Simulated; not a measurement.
Calculated with an electronic-structure code (gas phase, PBE0-D4/def2-TZVP geometries, no zero-point term in ΔE). CCSD(T)/CBS is the MP2 limit (def2-TZVPP, def2-QZVPP) plus CCSD(T) − MP2 in def2-TZVPP, frozen cores. This one scheme is used for every species. DFT in def2-TZVPP. B3LYP here is the variant with VWN-RPA as its local correlation; programs differ in this. Each species was taken in one conformer, which may not be the lowest. Close contacts that the SMILES don't draw, and that count in the energies: Cl···Al 2.50 Å in `[CH3][Al]([CH3])[CH2]Cl`.

Reaction (substitution at a C–F bond): `[CH3][Al]([CH3])[CH2]F` + HCl → `[CH3][Al]([CH3])[CH2]Cl` + H–F

**Question.** Is it downhill or uphill in electronic energy at CCSD(T)/CBS, and by how much? (Estimate.)

**Answer.** Computed: Downhill: ΔE = -64.6 kJ/mol.

**Question.** What do these levels give: B3LYP-D4, ωB97M-V, B2PLYP, r2SCAN, B3LYP, SCS-MP2/def2-TZVPP? (Best estimate.)

**Answer.** The calculation gave: B3LYP-D4 -49.9, ωB97M-V -55.2, B2PLYP -51.7, r2SCAN -56.4, B3LYP -41.2, SCS-MP2/def2-TZVPP -61.3 kJ/mol.

Largest T1 diagnostic among the species: 0.010.

In def2-TZVPP, CCSD(T) changes the Hartree–Fock value by −22.8 kJ/mol (the triples alone add −4.9 kJ/mol) and MP2 changes it by −33.6 kJ/mol. The D4 term adds −8.7 kJ/mol with B3LYP and −4.7 kJ/mol with PBE0; it sums over pairs of atoms, weighted by their polarisabilities, and B3LYP, whose exchange is more repulsive, gets the larger term.

Wall times of runs on species here (2 to 13 atoms): B97M-V/def2-TZVPP single point (3 runs), 0.45 to 8.5 s each; PBE0-D4/def2-TZVP vibrational analysis (3 runs), 1.2 s to 2.6 min each; wB97M-V/def2-TZVPP single point (4 runs), 0.55 to 12 s each; CCSD(T)/def2-TZVPP single point (4 runs), 0.25 s to 3 min each. They ran on 2 to 4 threads of Arm Neoverse V2 (where recorded). Some hosts were shared with other jobs. The program was a development build.
